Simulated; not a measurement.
Reactions of ClHMg (`[MgH][Cl]`).

Gas-phase electronic energies from the program, PBE0-D4/def2-TZVP geometries. CBS: MP2 limit from def2 TZ/QZ plus the TZ coupled-cluster correction, frozen cores. This one scheme is used for every species. Functionals use def2-TZVPP. No spin–orbit coupling; open shells (•) take unrestricted orbitals. For Mg outer-core shells are correlated without core-valence functions, which leaves a few kJ/mol of doubt a bond. Each species was taken in one conformer, which may not be the lowest.

```json
{"reaction": "`[MgH][Cl]` + `C[Si]SC` → `C[S][MgH]` + `C[Si]Cl`", "ωB97X-V (kcal/mol)": "18.4", "B2PLYP (kcal/mol)": "18.5", "HF/CBS(def2) (kcal/mol)": "17.7", "CCSD(T)/CBS(def2) (kcal/mol)": "18.8"}
{"reaction": "`[MgH][Cl]` + `F[C](F)F`• → `[Mg][Cl]`• + trifluoromethane", "ωB97X-V (kcal/mol)": "-39.0", "B2PLYP (kcal/mol)": "-40.6", "HF/CBS(def2) (kcal/mol)": "-38.9", "CCSD(T)/CBS(def2) (kcal/mol)": "-39.8"}
{"reaction": "`[MgH][Cl]` + CH₃OH → `C[O][MgH]` + HCl", "ωB97X-V (kcal/mol)": "20.5", "B2PLYP (kcal/mol)": "19.5", "HF/CBS(def2) (kcal/mol)": "23.4", "CCSD(T)/CBS(def2) (kcal/mol)": "19.3"}
{"reaction": "`[MgH][Cl]` + `BO[SiH2]S` → `[SH][Mg][Cl]` + `BO[SiH3]`", "ωB97X-V (kcal/mol)": "-14.1", "B2PLYP (kcal/mol)": "-15.7", "HF/CBS(def2) (kcal/mol)": "-17.6", "CCSD(T)/CBS(def2) (kcal/mol)": "-15.6"}
{"reaction": "`[MgH][Cl]` + `CCC(=N)[SiH3]` → `C[CH2][Mg][Cl]` + `N=C[SiH3]`", "ωB97X-V (kcal/mol)": "4.9", "B2PLYP (kcal/mol)": "1.9", "HF/CBS(def2) (kcal/mol)": "4.0", "CCSD(T)/CBS(def2) (kcal/mol)": "2.1"}
{"reaction": "`[MgH][Cl]` + `OCCO[SiH3]` → `[SiH3][O][Mg][Cl]` + ethanol", "ωB97X-V (kcal/mol)": "-51.3", "B2PLYP (kcal/mol)": "-54.8", "HF/CBS(def2) (kcal/mol)": "-54.9", "CCSD(T)/CBS(def2) (kcal/mol)": "-56.0"}
{"reaction": "`[MgH][Cl]` + `NC(O)=S` → `[NH2][Mg][Cl]` + `OC=S`", "ωB97X-V (kcal/mol)": "0.2", "B2PLYP (kcal/mol)": "-3.6", "HF/CBS(def2) (kcal/mol)": "1.1", "CCSD(T)/CBS(def2) (kcal/mol)": "-5.2"}
{"reaction": "`[MgH][Cl]` + `CO[Si](N)(F)Cl` → `[NH2][MgH]` + `CO[Si](F)(Cl)Cl`", "ωB97X-V (kcal/mol)": "30.3", "B2PLYP (kcal/mol)": "29.8", "HF/CBS(def2) (kcal/mol)": "35.8", "CCSD(T)/CBS(def2) (kcal/mol)": "29.4"}
{"reaction": "`[MgH][Cl]` + `[SiH3]N[SiH3]` → `[MgH][N]([SiH3])[SiH3]` + HCl", "ωB97X-V (kcal/mol)": "26.9", "B2PLYP (kcal/mol)": "26.6", "HF/CBS(def2) (kcal/mol)": "31.6", "CCSD(T)/CBS(def2) (kcal/mol)": "24.1"}
{"reaction": "`[MgH][Cl]` + H₂O → `[OH][MgH]` + HCl", "ωB97X-V (kcal/mol)": "19.8", "B2PLYP (kcal/mol)": "19.2", "HF/CBS(def2) (kcal/mol)": "22.9", "CCSD(T)/CBS(def2) (kcal/mol)": "19.4"}
```

Largest T1 diagnostic: 0.018, for `OC=S`.

Wall-clock times of runs on species here (2 to 14 atoms): PBE0-D4/def2-TZVPP single point (29 runs), 0.2 to 5.5 s each on 2 to 4 threads; wB97X-V/def2-TZVPP single point (29 runs), 0.5 to 16 s each on 2 to 4 threads; PBE0-D4/def2-TZVP relaxation (29 runs), 0.65 to 87 s each on 2 to 4 threads, plus one NVIDIA H100 GPU for one of the runs; CCSD(T)/def2-TZVPP single point (29 runs), 0.25 s to 5.4 min each on 2 to 4 threads, plus one NVIDIA H100 GPU for 3 of the runs; PBE0-D4/def2-TZVP vibrational analysis (27 runs), 0.8 s to 4.3 min each on 2 to 4 threads. They ran on various AMD EPYC, Arm Neoverse and Intel Xeon processors (where recorded). Some hosts and some GPUs were shared, so the times are rough. The program was a development build.
